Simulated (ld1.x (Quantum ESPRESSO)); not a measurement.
**cobalt (Co): RRKJ pseudisation with PBE, scalar-relativistic reference atom.**

Input for ld1.x (Quantum ESPRESSO) 7.5:

```
&input
   title='Co', zed=27., rel=1, dft='PBE', iswitch=3,
   config='[Ar] 3d7 4s1.5 4p0',
   nld=3, rlderiv=1.35, eminld=-10.0, emaxld=5.0, deld=0.04
 /
 &inputp
   pseudotype=2, tm=.false., rho0=0.001, lloc=2,
   nlcc=.false.,
   file_pseudopw='Co.UPF', file_wfcaegen='ae.wfc', file_wfcncgen='nc.wfc', file_beta='beta', file_chi='chi'
 /
3
3S  1  0   2.00   0.00  1.25  1.25  0.0
3P  2  1   6.00   0.00  1.10  1.10  0.0
3D  3  2   7.00   0.00  0.95  0.95  0.0
 &test
   configts(1)='3s2 3p6 3d7 4s1.5 4p0'
 /
```

Command:

```bash
ld1.x < Co.in > Co.out
```

The program printed (shortened: banner, matrices, multipoles, cross overlaps and the repeated all-electron block are left out):

```
Program LD1 v.7.5
     --------------------------- All-electron run ----------------------------

     Co
     scalar relativistic calculation

     atomic number is 27.00
     dft =PBE   lsd =0 sic =0 latt =0  beta=0.20 tr2=1.0E-14
     Exchange-correlation= PBE
                           (   1   4   3   4   0   0   0)
     mesh =1193 r(mesh) =  99.89935 a.u. xmin = -7.00 dx = 0.01250
     1 Ry =  13.60569312 eV, c = 137.03599908

     n l     nl                  e(Ry)          e(Ha)          e(eV)
     1 0     1S 1( 2.00)      -558.3936      -279.1968     -7597.3314
     2 0     2S 1( 2.00)       -66.3803       -33.1901      -903.1498
     2 1     2P 1( 6.00)       -56.8949       -28.4475      -774.0949
     3 0     3S 1( 2.00)        -7.8360        -3.9180      -106.6148
     3 1     3P 1( 6.00)        -5.1342        -2.5671       -69.8541
     3 2     3D 1( 7.00)        -0.9107        -0.4554       -12.3909
     4 0     4S 1( 1.50)        -0.6607        -0.3303        -8.9888
     4 1     4P 1( 0.00)        -0.3091        -0.1545        -4.2050

     final scf error:  7.5E-15 reached in  27 iterations

     Etot =   -2786.030079 Ry,   -1393.015039 Ha,  -37905.870282 eV

     Ekin =    2822.016736 Ry,    1411.008368 Ha,   38395.493698 eV
     Encl =   -6666.177656 Ry,   -3333.088828 Ha,  -90697.967496 eV
     Eh   =    1176.570388 Ry,     588.285194 Ha,   16008.055631 eV
     Exc  =    -118.439546 Ry,     -59.219773 Ha,   -1611.452115 eV

     normalization and overlap integrals

     s(1S/1S) =  1.000000  <r> =   0.0562  <r2> =    0.0042  r(max) =   0.0366
     s(2S/2S) =  1.000000  <r> =   0.2555  <r2> =    0.0770  r(max) =   0.2131
     s(2P/2P) =  1.000000  <r> =   0.2250  <r2> =    0.0622  r(max) =   0.1723
     s(3S/3S) =  1.000000  <r> =   0.7738  <r2> =    0.6917  r(max) =   0.6648
     s(3P/3P) =  1.000000  <r> =   0.8163  <r2> =    0.7868  r(max) =   0.6816
     s(3D/3D) =  1.000000  <r> =   1.0597  <r2> =    1.5069  r(max) =   0.6648
     s(4S/4S) =  1.000000  <r> =   2.7438  <r2> =    8.7028  r(max) =   2.2629
     s(4P/4P) =  1.000000  <r> =   3.7233  <r2> =   16.2768  r(max) =   2.9422

     ------------------------ End of All-electron run ------------------------

     --------------------- Generating NC pseudopotential ---------------------

      Generating local pot.: lloc=2, matching radius rcloc =   0.9500

      Wfc   3S  rcut= 1.258  Estimated cut-off energy=       34.07 Ry
      Using 4 Bessel functions for this wfc, rho(0) = 0.001
      This function has    0 nodes for 0 < r <    1.258

      Wfc   3P  rcut= 1.110  Estimated cut-off energy=      146.52 Ry
      This function has    0 nodes for 0 < r <    1.110

     ------------------- End of pseudopotential generation -------------------

     Computing logarithmic derivative in   1.34707
     Message from routine run_pseudo:
     Warning: convergence not achieved
     Computing logarithmic derivative in   1.34707
     Computing the partial wave expansion
     R is outside the sphere for l=    0 j= 0.00
     R is outside the sphere for l=    1 j= 0.00
       no projector for channel:   2

     ---------------------- Testing the pseudopotential ----------------------

     Co
     scalar relativistic calculation

     atomic number is 27.00   valence charge is 17.00
     dft =PBE   lsd =0 sic =0 latt =0  beta=0.20 tr2=1.0E-14
     mesh =1193 r(mesh) =  99.89935 xmin = -7.00 dx = 0.01250

     n l     nl             e AE (Ry)        e PS (Ry)    De AE-PS (Ry)
     1 0     3S   1( 2.00)       -7.83604       -7.83604       -0.00001
     2 1     3P   1( 6.00)       -5.13418       -5.13419        0.00001
     3 2     3D   1( 7.00)       -0.91071       -0.91070       -0.00001
     2 0     4S   1( 1.50)       -0.66067       -0.65217       -0.00849  !
     3 1     4P   1( 0.00)       -0.30907       -0.30874       -0.00033

     eps = 2.7E-13  iter =201

     Etot =   -2786.030079 Ry,   -1393.015039 Ha,  -37905.870282 eV
     Etotps =  -288.963377 Ry,    -144.481688 Ha,   -3931.547027 eV

     Ekin =     165.000526 Ry,      82.500263 Ha,    2244.946521 eV
     Encl =    -711.327976 Ry,    -355.663988 Ha,   -9678.110147 eV
     Ehrt =     243.905047 Ry,     121.952524 Ha,    3318.497225 eV
     Ecxc =     -29.051675 Ry,     -14.525838 Ha,    -395.268177 eV
     Epseu=      42.510701 Ry,      21.255350 Ha,     578.387551 eV

     ---------------------- End of pseudopotential test ----------------------
```

Generation and configuration tests took about 4.9 s on one core of a shared server CPU.
